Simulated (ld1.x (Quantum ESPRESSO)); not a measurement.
# PBEsol ultrasoft dataset for Fe, scalar-relativistic all-electron reference.

Input for ld1.x (Quantum ESPRESSO) 7.5:

```
&input
   title='Fe', zed=26., rel=1, dft='PBESOL', iswitch=3,
   config='[Ar] 3d7 4s1 4p0',
   nld=3, rlderiv=3.10, eminld=-2.0, emaxld=5.0, deld=0.02
 /
 &inputp
   pseudotype=3, tm=.true., lloc=-1, rcloc=1.45,
   nlcc=.false.,
   which_augfun='PSQ', rmatch_augfun=1.15,
   file_pseudopw='Fe.UPF', file_wfcaegen='ae.wfc', file_wfcncgen='nc.wfc', file_beta='beta', file_chi='chi', file_wfcusgen='us.wfc'
 /
6
4S  1  0   1.00   0.00  1.50  2.10  0.0
4S  1  0   0.00   3.65  1.50  2.10  0.0
4P  2  1   0.00   0.00  2.45  2.85  0.0
4P  2  1   0.00   0.85  2.45  2.85  0.0
3D  3  2   7.00   0.00  1.25  1.60  0.0
3D  3  2   0.00   2.55  1.25  1.60  0.0
 &test
   configts(1)='3d7 4s1 4p0'
 /
```

Command:

```bash
ld1.x < Fe.in > Fe.out
```

Output (shortened: banner, matrices, multipoles, cross overlaps and the repeated all-electron block are left out):

```
Program LD1 v.7.5
     --------------------------- All-electron run ----------------------------

     Fe
     scalar relativistic calculation

     atomic number is 26.00
     dft =PBESOL   lsd =0 sic =0 latt =0  beta=0.20 tr2=1.0E-14
     Exchange-correlation= PBESOL
                           (   1   4  10   8   0   0   0)
     mesh =1191 r(mesh) = 101.18024 a.u. xmin = -7.00 dx = 0.01250
     1 Ry =  13.60569312 eV, c = 137.03599908

     n l     nl                  e(Ry)          e(Ha)          e(eV)
     1 0     1S 1( 2.00)      -513.5517      -256.7758     -6987.2267
     2 0     2S 1( 2.00)       -59.8124       -29.9062      -813.7887
     2 1     2P 1( 6.00)       -50.9345       -25.4672      -692.9989
     3 0     3S 1( 2.00)        -6.5580        -3.2790       -89.2266
     3 1     3P 1( 6.00)        -4.0808        -2.0404       -55.5224
     3 2     3D 1( 7.00)        -0.2817        -0.1409        -3.8329
     4 0     4S 1( 1.00)        -0.3131        -0.1566        -4.2605
     4 1     4P 1( 0.00)        -0.0604        -0.0302        -0.8217

     final scf error:  3.9E-15 reached in  28 iterations

     Etot =   -2542.585374 Ry,   -1271.292687 Ha,  -34593.636339 eV

     Ekin =    2572.653948 Ry,    1286.326974 Ha,   35002.740130 eV
     Encl =   -6090.299184 Ry,   -3045.149592 Ha,  -82862.741729 eV
     Eh   =    1084.118245 Ry,     542.059123 Ha,   14750.180151 eV
     Exc  =    -109.058383 Ry,     -54.529191 Ha,   -1483.814891 eV

     normalization and overlap integrals

     s(1S/1S) =  1.000000  <r> =   0.0585  <r2> =    0.0046  r(max) =   0.0385
     s(2S/2S) =  1.000000  <r> =   0.2671  <r2> =    0.0843  r(max) =   0.2213
     s(2P/2P) =  1.000000  <r> =   0.2356  <r2> =    0.0682  r(max) =   0.1790
     s(3S/3S) =  1.000000  <r> =   0.8150  <r2> =    0.7682  r(max) =   0.6990
     s(3P/3P) =  1.000000  <r> =   0.8654  <r2> =    0.8864  r(max) =   0.7167
     s(3D/3D) =  1.000000  <r> =   1.2737  <r2> =    2.3300  r(max) =   0.7257
     s(4S/4S) =  1.000000  <r> =   3.1848  <r2> =   11.9041  r(max) =   2.5330
     s(4P/4P) =  1.000000  <r> =   5.1349  <r2> =   32.3848  r(max) =   3.6855

     ------------------------ End of All-electron run ------------------------

     --------------------- Generating US pseudopotential ---------------------

      Generating local potential from pseudized AE potential:
      Matching radius rcloc =   1.4500

      Local pseudo, rcloc= 1.443 Estimated cut-off energy=    11.98 Ry
      Wfc-us  4S rcutus= 2.100  Estimated cut-off energy=     9.52 Ry
      Wfc-us  4S rcutus= 2.100  Estimated cut-off energy=    16.96 Ry
      Wfc-us  4P rcutus= 2.835  Estimated cut-off energy=     9.00 Ry
      Wfc-us  4P rcutus= 2.835  Estimated cut-off energy=    10.69 Ry
      Wfc-us  3D rcutus= 1.595  Estimated cut-off energy=    45.37 Ry
      Wfc-us  3D rcutus= 1.595  Estimated cut-off energy=    83.95 Ry

     Q pseudized with Bessel functions
     Expected ecutrho=     312.6282 due to l1=  2   l2=  2

     ------------------- End of pseudopotential generation -------------------

     Computing logarithmic derivative in   3.11327
     Computing logarithmic derivative in   3.11327
     Computing the partial wave expansion
     R is outside the sphere for l=    0 j= 0.00
     R is outside the sphere for l=    0 j= 0.00
     R is outside the sphere for l=    1 j= 0.00
     R is outside the sphere for l=    1 j= 0.00
     R is outside the sphere for l=    2 j= 0.00
     R is outside the sphere for l=    2 j= 0.00

     ---------------------- Testing the pseudopotential ----------------------

     Fe
     scalar relativistic calculation

     atomic number is 26.00   valence charge is  8.00
     dft =PBESOL   lsd =0 sic =0 latt =0  beta=0.20 tr2=1.0E-14
     mesh =1191 r(mesh) = 101.18024 xmin = -7.00 dx = 0.01250

     n l     nl             e AE (Ry)        e PS (Ry)    De AE-PS (Ry)
     3 2     3D   1( 7.00)       -0.28171       -0.28171        0.00000
     1 0     4S   1( 1.00)       -0.31314       -0.31314        0.00000
     2 1     4P   1( 0.00)       -0.06039       -0.06039       -0.00000

     eps = 5.5E-15  iter =  6

     Etot =   -2542.585374 Ry,   -1271.292687 Ha,  -34593.636339 eV
     Etotps =   -42.202687 Ry,     -21.101343 Ha,    -574.196805 eV

     Ekin =      23.346570 Ry,      11.673285 Ha,     317.646273 eV
     Encl =    -120.045348 Ry,     -60.022674 Ha,   -1633.300161 eV
     Ehrt =      42.449505 Ry,      21.224753 Ha,     577.554942 eV
     Ecxc =      -8.275437 Ry,      -4.137719 Ha,    -112.593062 eV
     Epseu=      20.322023 Ry,      10.161011 Ha,     276.495203 eV

     ---------------------- End of pseudopotential test ----------------------
```

Generation and configuration tests took about 1.7 s on one core of a shared server CPU.

Transferability test of the new file with ld1.x, input:

```
&input
   title='Fe', zed=26., rel=1, dft='PBESOL', iswitch=2,
   config='[Ar] 3d7 4s1 4p0'
 /
 &test
   file_pseudo='Fe.UPF', nconf=8,
   configts(1)='3d7 4s1 4p0',
   configts(2)='3d6 4s2 4p0',
   configts(3)='3d6 4s1 4p0',
   configts(4)='3d6 4s0 4p0',
   configts(5)='3d6 4s0 4p1',
   configts(6)='3d6 4s0 4p2',
   configts(7)='3d4 4s0 4p0',
   configts(8)='3d6 4s1.5 4p0'
 /
```

```bash
ld1.x < Fe.test.in > Fe.test.out
```

Pseudopotential blocks of its output, shortened (energy terms left out; the distinct warnings before each block abridged to one line each):

```
     ---------------------- Testing the pseudopotential ----------------------

     n l     nl             e AE (Ry)        e PS (Ry)    De AE-PS (Ry)
     3 2     3D   1( 7.00)       -0.28171       -0.28171        0.00000
     1 0     4S   1( 1.00)       -0.31314       -0.31314        0.00000
     2 1     4P   1( 0.00)       -0.06039       -0.06039       -0.00000

     eps = 5.5E-15  iter =  6

     Etot =   -2542.585374 Ry,   -1271.292687 Ha,  -34593.636338 eV
     Etotps =   -42.202687 Ry,     -21.101343 Ha,    -574.196805 eV

     ---------------------- End of pseudopotential test ----------------------

          ---------------------- Testing the pseudopotential ----------------------

     n l     nl             e AE (Ry)        e PS (Ry)    De AE-PS (Ry)
     3 2     3D   1( 6.00)       -0.55338       -0.55532        0.00194
     1 0     4S   1( 2.00)       -0.39031       -0.39072        0.00041
     2 1     4P   1( 0.00)       -0.09549       -0.09665        0.00116

     eps = 9.6E-15  iter = 15

     Etot =   -2542.526533 Ry,   -1271.263267 Ha,  -34592.835771 eV
     Etotps =   -42.143134 Ry,     -21.071567 Ha,    -573.386550 eV
     dEtot_ae =       0.058841 Ry
     dEtot_ps =       0.059553 Ry,   Delta E=      -0.000712 Ry

     ---------------------- End of pseudopotential test ----------------------

          ---------------------- Testing the pseudopotential ----------------------

     n l     nl             e AE (Ry)        e PS (Ry)    De AE-PS (Ry)
     3 2     3D   1( 6.00)       -1.17477       -1.17825        0.00347
     1 0     4S   1( 1.00)       -0.90596       -0.90611        0.00014
     2 1     4P   1( 0.00)       -0.53612       -0.53714        0.00102

     eps = 8.8E-15  iter = 15

     Etot =   -2541.883795 Ry,   -1270.941898 Ha,  -34584.090870 eV
     Etotps =   -41.499856 Ry,     -20.749928 Ha,    -564.634305 eV
     dEtot_ae =       0.701579 Ry
     dEtot_ps =       0.702831 Ry,   Delta E=      -0.001252 Ry

     ---------------------- End of pseudopotential test ----------------------

          ---------------------- Testing the pseudopotential ----------------------

     n l     nl             e AE (Ry)        e PS (Ry)    De AE-PS (Ry)
     3 2     3D   1( 6.00)       -1.88776       -1.88979        0.00203
     1 0     4S   1( 0.00)       -1.46946       -1.46048       -0.00898  !
     2 1     4P   1( 0.00)       -1.03466       -1.02573       -0.00893  !

     eps = 3.7E-15  iter = 12

     Etot =   -2540.699320 Ry,   -1270.349660 Ha,  -34567.975261 eV
     Etotps =   -40.318183 Ry,     -20.159092 Ha,    -548.556831 eV
     dEtot_ae =       1.886054 Ry
     dEtot_ps =       1.884503 Ry,   Delta E=       0.001551 Ry

     ---------------------- End of pseudopotential test ----------------------

          ---------------------- Testing the pseudopotential ----------------------

     n l     nl             e AE (Ry)        e PS (Ry)    De AE-PS (Ry)
     3 2     3D   1( 6.00)       -1.27821       -1.28416        0.00595  !
     1 0     4S   1( 0.00)       -0.96948       -0.97593        0.00644  !
     2 1     4P   1( 1.00)       -0.59325       -0.57867       -0.01458  !

     eps = 4.9E-15  iter = 17

     Etot =   -2541.510683 Ry,   -1270.755342 Ha,  -34579.014423 eV
     Etotps =   -41.116616 Ry,     -20.558308 Ha,    -559.420057 eV
     dEtot_ae =       1.074691 Ry
     dEtot_ps =       1.086071 Ry,   Delta E=      -0.011380 Ry

     ---------------------- End of pseudopotential test ----------------------

          Warning: n=1, l=0 expected 0 nodes, found 1
     ---------------------- Testing the pseudopotential ----------------------

     n l     nl             e AE (Ry)        e PS (Ry)    De AE-PS (Ry)
     3 2     3D   1( 6.00)       -0.78319       -0.80325        0.02006  !
     1 0     4S   1( 0.00)       -0.53062       -0.54976        0.01914  !
     2 1     4P   1( 2.00)       -0.20327       -0.19664       -0.00663  !

     eps = 9.1E-15  iter = 20

     Etot =   -2541.902569 Ry,   -1270.951284 Ha,  -34584.346299 eV
     Etotps =   -41.497100 Ry,     -20.748550 Ha,    -564.596811 eV
     dEtot_ae =       0.682805 Ry
     dEtot_ps =       0.705587 Ry,   Delta E=      -0.022781 Ry

     ---------------------- End of pseudopotential test ----------------------

          Warning: n=3, l=2 expected 0 nodes, found 1
     ---------------------- Testing the pseudopotential ----------------------

     n l     nl             e AE (Ry)        e PS (Ry)    De AE-PS (Ry)
     3 2     3D   1( 4.00)       -4.65504       -4.70130        0.04625  !
     1 0     4S   1( 0.00)       -3.19327       -3.18304       -0.01023  !
     2 1     4P   1( 0.00)       -2.58439       -2.61759        0.03320  !

     eps = 8.2E-15  iter = 12

     Etot =   -2534.287505 Ry,   -1267.143752 Ha,  -34480.738072 eV
     Etotps =   -33.866553 Ry,     -16.933277 Ha,    -460.777927 eV
     dEtot_ae =       8.297870 Ry
     dEtot_ps =       8.336134 Ry,   Delta E=      -0.038264 Ry

     ---------------------- End of pseudopotential test ----------------------

          ---------------------- Testing the pseudopotential ----------------------

     n l     nl             e AE (Ry)        e PS (Ry)    De AE-PS (Ry)
     3 2     3D   1( 6.00)       -0.85084       -0.85357        0.00272
     1 0     4S   1( 1.50)       -0.64014       -0.64071        0.00057
     2 1     4P   1( 0.00)       -0.30531       -0.30683        0.00152

     eps = 7.1E-15  iter = 17

     Etot =   -2542.269730 Ry,   -1271.134865 Ha,  -34589.341787 eV
     Etotps =   -41.886049 Ry,     -20.943024 Ha,    -569.888726 eV
     dEtot_ae =       0.315644 Ry
     dEtot_ps =       0.316638 Ry,   Delta E=      -0.000994 Ry

     ---------------------- End of pseudopotential test ----------------------
```
